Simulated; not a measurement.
Results of a calculation; reference values are marked as such.
The calcium ion Ca17+, configuration [He] 2s1. Level of theory: Dirac Kohn-Sham, PBE, spin-unpolarised, spherical densities, point nucleus (a radial shooting solver on a logarithmic mesh with Libxc functionals).

Normalised radial functions P(r) = r R(r) (large component), r in bohr:

r,1s1/2,2s1/2
0.002501,0.4317,0.1455
0.00303,0.5165,0.1741
0.003672,0.6166,0.2078
0.004449,0.7341,0.2472
0.00539,0.8711,0.2932
0.006531,1.0295,0.3463
0.007914,1.2109,0.4068
0.009589,1.4160,0.4749
0.01171,1.6541,0.5533
0.01419,1.9035,0.6343
0.0172,2.1678,0.7183
0.02083,2.4379,0.8009
0.02525,2.7002,0.8756
0.03059,2.9361,0.9331
0.03706,3.1224,0.9610
0.04491,3.2327,0.9442
0.05441,3.2401,0.8655
0.06593,3.1230,0.7075
0.07989,2.8714,0.4571
0.0968,2.4940,0.1101
0.1173,2.0223,-0.3212
0.1421,1.5093,-0.8021
0.1722,1.0189,-1.2729
0.2086,0.6092,-1.6544
0.2548,0.3051,-1.8700
0.3088,0.1309,-1.8442
0.3741,0.0452,-1.5929
0.4533,0.0120,-1.1897
0.5493,0.0023,-0.7525
0.6656,0.0003,-0.3913
0.8064,0.0000,-0.1611
0.9771,0.0000,-0.0502

1s1/2: eigenvalue -4903.6 eV, 0 radial nodes, <r> = 0.0762 bohr, 90 % of the charge inside 0.136 bohr. 2s1/2: eigenvalue -1122.5 eV, 1 radial node at r = 0.102 bohr, <r> = 0.318 bohr, 90 % of the charge inside 0.486 bohr.

Cost: the run behind this took 0.03 s of wall time on one thread (processor not recorded).
